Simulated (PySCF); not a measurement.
Isotope clusters of molecular radical cations, worked from isotope masses and abundances (centroid m/z, relative intensity):

1. 165.0458 (100.0), 166.0464 (15.8), 167.0427 (12.2), 168.0432 (1.4), 169.0396 (0.5)
2. 130.0085 (100.0), 131.0088 (18.6), 132.0058 (11.4), 133.0060 (1.4), 134.0030 (0.4)
3. 90.0839 (100.0), 91.0874 (5.5)
4. 132.0335 (100.0), 133.0369 (5.6), 134.0383 (0.5)

Lines and terms under 0.3 % are left out. Candidates, as SMILES:
A. `[SiH3]S[Si@H](CC)N(C)C`
B. `C#CC[P@](=O)(O)CC`
C. `CC(C)(C)CF`
D. `[Si@H](C)([SiH2][SiH3])C#C`

Q: Match clusters and compounds, and give each formula.

A: 
1 = A, C4H15NSSi2, monoisotopic mass of the neutral 165.0464 u; relative to that species, one 29Si gives 10.2 % at +1, one 13C gives 4.3 % at +1, one 33S gives 0.8 % at +1, one 15N gives 0.4 % at +1, one 30Si gives 6.7 % at +2 and one 34S gives 4.5 % at +2.
2 = D, C3H10Si3, monoisotopic mass of the neutral 130.0090 u; relative to that species, one 29Si gives 15.2 % at +1, one 13C gives 3.2 % at +1 and one 30Si gives 10.0 % at +2.
3 = C, C5H11F, monoisotopic mass of the neutral 90.0845 u; relative to that species, one 13C gives 5.4 % at +1.
4 = B, C5H9O2P, monoisotopic mass of the neutral 132.0340 u; relative to that species, one 13C gives 5.4 % at +1 and one 18O gives 0.4 % at +2.

Q: Weight all lines of cluster 1 by their intensities. What mean results?

A: 165.405 u over all lines, faint ones too (the ion lacks one electron, 0.0005 u); standard atomic weights give 165.401 g/mol for C4H15NSSi2.

Q: Give the exact less the nominal mass of each, in mDa.

A: C4H15NSSi2 +46.4, C5H9O2P +34.0, C5H11F +84.5, C3H10Si3 +9.0 (neutral, monoisotopic).

Abundances used (%; other tables differ somewhat): 12C 98.93, 13C 1.07; 28Si 92.2297, 29Si 4.6832, 30Si 3.0872; 32S 94.93, 33S 0.76, 34S 4.29, 36S 0.02; 14N 99.632, 15N 0.368; 1H 99.9885, 2H 0.0115; 16O 99.757, 17O 0.038, 18O 0.205.

Isomers would give the same cluster, so the cluster fixes the formula at best.

Masses and patterns are calculated from tabulated isotope masses and abundances.

Cost: 4 timed runs behind this (inputs of 16 to 23 atoms) took 15 to 68 s of wall time each, on one thread of Arm Neoverse V1 (where recorded). Some hosts were shared, so the times are rough.
